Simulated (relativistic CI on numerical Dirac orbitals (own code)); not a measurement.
Line list: Electric-dipole lines, Lr23+

These numbers are calculated, not measured: Dirac-Coulomb-Breit CI, orbitals from a KLI potential per configuration, a model potential for QED, unscaled Slater integrals (own radial code, finite nucleus).

Configuration list (outside the closed core [Xe] 4f14): 5d10.5f.6s, 5d10.5f2, 5d10.6s2, 5d10.5f.6p, 5d10.6s.6p, 5d10.5f.6d, 5d10.6p2, 5d10.6s.5g, 5d9.5f2.6s, 5d10.6s.6d, 5d10.5f.6f, 5d10.6p.6d, 5d9.5f.6s2, 5d10.5g.6p, 5d10.5f.5g, 5d10.5f.6g, 5d10.6s.7s, 5d9.5f.6s.5g, 5d10.6s.6f, 5d10.6p.6f, 5d10.5f.7s, 5d10.6d2, 5d10.6s.7p, 5d9.5f.6s.6p, 5d10.5g.6d, 5d10.5f.7p, 5d10.5g2, 5d10.6p.6g. Double excitations out of closed p, d and f shells are left out; levels of such configurations are missing from the list, as are those of other unlisted configurations, and high levels can miss mixing partners.

```tsv
λ vac (nm)	Lower	Upper	A (s⁻¹)	gf	Branching (%)
5.7319	5d10.6s2 1S_0 [1]	5d9.5f.6s2 1P°_1 [381]	8.69e+12	1.28e+01	99.4
5.8110	5d10.5f.6s 3F°_2 [2]	5d9.5f.6s.6p 3G_3 [397]	9.41e+11	3.34e+00	51.3
5.8186	5d10.5f.6s 3F°_2 [2]	5d9.5f2.6s 3F_2 [395]	2.07e+12	5.26e+00	93.2
5.8320	5d10.5f.6s 3F°_3 [3]	5d9.5f.6s.6p 3H_4 [396]	9.23e+11	4.23e+00	50.4
5.9768	5d10.5f.6s 1F°_3 [5]	5d9.5f2.6s 1G_4 [394]	1.79e+12	8.63e+00	73.0
5.9927	5d10.5f.6s 3F°_4 [4]	5d9.5f2.6s 3G_5 [390]	1.50e+12	8.86e+00	99.9
6.0064	5d10.5f.6s 3F°_3 [3]	5d9.5f.6s.6p 5I_4 [377]	2.01e+12	9.80e+00	99.3
6.0377	5d10.5f.6s 3F°_2 [2]	5d9.5f2.6s 3G_3 [376]	3.67e+12	1.40e+01	94.4
6.0534	5d10.5f.6s 3F°_3 [3]	5d9.5f2.6s 3G_4 [375]	1.59e+12	7.86e+00	99.3
7.4096	5d10.5f2 1I_6 [16]	5d10.5f.5g 1K°_7 [280]	1.93e+12	2.39e+01	79.9
7.4408	5d10.5f2 3H_4 [6]	5d10.5f.5g 3I°_5 [212]	1.88e+12	1.71e+01	95.6
7.5036	5d10.5f2 3H_5 [8]	5d10.5f.5g 3I°_6 [226]	1.83e+12	2.01e+01	94.6
7.5307	5d10.5f2 3F_2 [7]	5d10.5f.5g 3G°_3 [205]	1.15e+12	6.85e+00	80.9
7.5675	5d10.5f2 3H_6 [12]	5d10.5f.5g 3I°_7 [232]	1.60e+12	2.06e+01	81.8
7.5695	5d10.5f2 1G_4 [9]	5d10.5f.5g 3G°_5 [222]	1.22e+12	1.15e+01	78.6
7.5819	5d10.5f2 3F_3 [10]	5d10.5f.5g 3G°_4 [221]	1.09e+12	8.44e+00	76.3
7.6696	5d10.5f2 3F_4 [15]	5d10.5f.5g 1H°_5 [236]	1.34e+12	1.30e+01	80.3
7.7818	5d10.5f.6p 3G_4 [24]	5d10.5g.6p 3H°_5 [373]	1.16e+12	1.16e+01	97.6
14.973	5d10.5f.6s 3F°_4 [4]	5d10.5f.6p 3G_5 [34]	1.26e+11	4.67e+00	100.0
14.985	5d10.5f.6s 3F°_3 [3]	5d10.5f.6p 3G_4 [30]	1.19e+11	3.60e+00	95.5
```

Terms are leading LS components. Brackets give the number of a level in order of energy, since labels repeat. The list gives strong lines, with weight on those to low levels, without lines whose two gauges differ by over a factor of 2.5, among the lowest 400 of 1241 levels, so that lines to higher ones, which can be the strongest, are missing. Levels whose partners in the same complex of configurations lie outside the list can be far off, and so can their lines. Rates are taken at the computed energies, electric ones in the length gauge.

At this charge transitions that keep the count of f electrons are usually good to a few per cent. Terms inside the open d or f shell come out 10 to 20 % too wide with unscaled integrals. Levels that differ in their count of f electrons can be misplaced by several ten thousand cm⁻¹, since the correlation energy of f electrons is missing or only estimated; rates across such gaps can be off by orders of magnitude. The computed lowest level isn't the tabulated ground level, which NIST ASD gives as 5f 6s °; for such ions that label comes from theory and may be the wrong one.

Problem. From the table, what is the radiative lifetime of 5d9.5f.6s2 1P°_1?

Solution. The listed rates from this level add up to about 8.69e+12 s⁻¹, 99 % of its decay; with all channels τ = 1.14e-13 s.

LS names give the leading component of a level, which can be under half, so a name can repeat, a term be missing and a line seem to break the LS rules.

Cost: the run behind this needed 5.6 s of wall time on one thread of Intel Xeon Platinum 8375C (Ice Lake). The host was shared with other jobs.
